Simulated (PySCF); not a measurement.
SiBr₂Cl₂, SMILES Cl[Si](Cl)(Br)Br. Heavy atoms are numbered as in [Cl:1][Si:2]([Cl:3])([Br:4])[Br:5].

Geometry optimised at B3LYP-D3(BJ)/def2-SVP.

Computed with PySCF with HF/def2-TZVP.

Atomic charges (e), one atom of each kind:

```
atom  meta-Löwdin  Mulliken  Löwdin    IAO
----  -----------  --------  ------  -----
Cl1         -0.28     -0.24    0.25  -0.31
Si2          1.05      0.89   -0.93   1.10
Br4         -0.24     -0.21    0.22  -0.24
```

Computed Mayer and Wiberg (Löwdin basis) orders of the bonds:
| bond | Mayer | Wiberg |
|---|---|---|
| Cl1–Si2 | 1.15 | 1.82 |
| Si2–Cl3 | 1.15 | 1.82 |
| Si2–Br4 | 1.16 | 1.77 |
| Si2–Br5 | 1.16 | 1.77 |
